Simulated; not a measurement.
Reactions of CH₄Cl₂GeS (`[SH][GeH2][CH](Cl)Cl`).

Calculated with an electronic-structure code (gas phase, PBE0-D4/def2-TZVP geometries, no zero-point term in ΔE). CCSD(T)/CBS is the MP2 limit (def2-TZVPP, def2-QZVPP) plus CCSD(T) − MP2 in def2-TZVPP, frozen cores. This one scheme is used for every species. For Ge outer-core shells are correlated without core-valence functions, which leaves a few kJ/mol of doubt a bond. Scalar relativity is left out up to krypton. One conformer a species, not always the lowest.

```
                                                            reaction  MP2/CBS(def2) (eV)  HF/CBS(def2) (eV)
    `[SH][GeH2][CH](Cl)Cl` + `CCC` → `[CH3][GeH2][SH]` + `CCC(Cl)Cl`               -0.30              -0.34
  `[SH][GeH2][CH](Cl)Cl` + `CCCF` → `F[CH2][GeH2][SH]` + `CCC(Cl)Cl`                0.10               0.08
`[SH][GeH2][CH](Cl)Cl` + `C[SiH3]` → `[SH][GeH3]` + `[SiH3]CC(Cl)Cl`                0.25               0.11
  `[SH][GeH2][CH](Cl)Cl` + `ClCCl` → `ClC(Cl)C(Cl)Cl` + `[SH][GeH3]`                0.21               0.28
           `[SH][GeH2][CH](Cl)Cl` + H₂S → `[SH][GeH2][SH]` + `ClCCl`               -0.61              -0.87
           `[SH][GeH2][CH](Cl)Cl` + H₂O → `[OH][GeH2][SH]` + `ClCCl`               -0.40              -0.85
      `[SH][GeH2][CH](Cl)Cl` + `FCF` → `FC(F)C(Cl)Cl` + `[SH][GeH3]`                0.23               0.00
```

**Question.** Give the CCSD(T)/CBS values in the same order. (An estimate is asked.)

**Answer.** Computed: -0.30, 0.09, 0.22, 0.23, -0.62, -0.45, 0.16 eV.

Largest T1 diagnostic: 0.012, for `[OH][GeH2][SH]`.

Wall times of runs on species here (3 to 11 atoms): PBE0-D4/def2-TZVPP single point (17 runs), 0.2 to 6 s each; PBE0-D4/def2-TZVP vibrational analysis (14 runs), 0.8 s to 2.7 min each. They ran on 2 to 4 threads of various AMD EPYC, Arm Neoverse and Intel Xeon processors (where recorded). Some hosts were shared with other jobs. The program was a development build.
